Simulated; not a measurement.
Coherent X-ray form factor from a spherical all-electron density. Calculated with a radial shooting solver on a logarithmic mesh with Libxc functionals: Dirac Kohn-Sham, exchange-only B88, spin-unpolarised, spherical densities, point nucleus.

sin(theta)/lambda (1/angstrom),f0 (electrons)
0.05,102.712
0.1,99.339
0.15,94.861
0.2,90.024
0.25,85.177
0.3,80.456
0.4,71.691
0.5,64.127
0.6,57.826
0.8,48.275
1,41.455
1.25,35.131
1.5,30.129
2,22.309

The species is in the configuration that NIST lists as its ground one. Which atom or ion scatters so?

Answer. The dubnium ion Db+, [Rn] 5f14 6d2 7s2. Extrapolating in s^2 from the first two rows gives f0(0) = 103.8, near the electron count 104; among species with that count, the fall with angle is slower the higher Z, and the table is that of Z = 105; from so few rows the species is fixed only to a neighbour or two.

The calculation behind this took 0.23 s of wall time on one thread (processor not recorded).
